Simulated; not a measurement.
Cartesian coordinates in Å:
```
C -1.1228 2.2769 -0.1233
C -0.5537 1.2694 0.2174
Si 0.3013 -0.2719 0.6819
P -0.1236 -1.8035 -0.9150
H -1.6261 3.1690 -0.4189
H -0.2536 -0.7698 1.9658
H 1.7458 0.0226 0.8572
H 0.7645 -1.1971 -1.8435
H 0.8683 -2.6955 -0.4215
```

Total charge 0; spin multiplicity 1.

Question: List the ωB97M-V/def2-TZVPP orbital energies in eV. (Estimate.)

Answer: Computed: Occupied: -2105.21, -1807.48, -281.82, -281.35, -182.76, -148.53, -131.39, -131.37, -131.30, -102.66, -102.64, -102.62, -23.90, -20.94, -18.59, -17.12, -13.92, -13.12, -12.69, -11.86, -10.69, -10.54, -9.70. Lowest empty: 1.51, 1.88, 2.20, 2.29, 2.53, 3.33, 3.56, 4.14.

Wall-clock time of a run on this molecule: wB97M-V/def2-TZVPP single point, 15 s. It ran on 2 threads of Arm Neoverse V1. Shared host; development build.
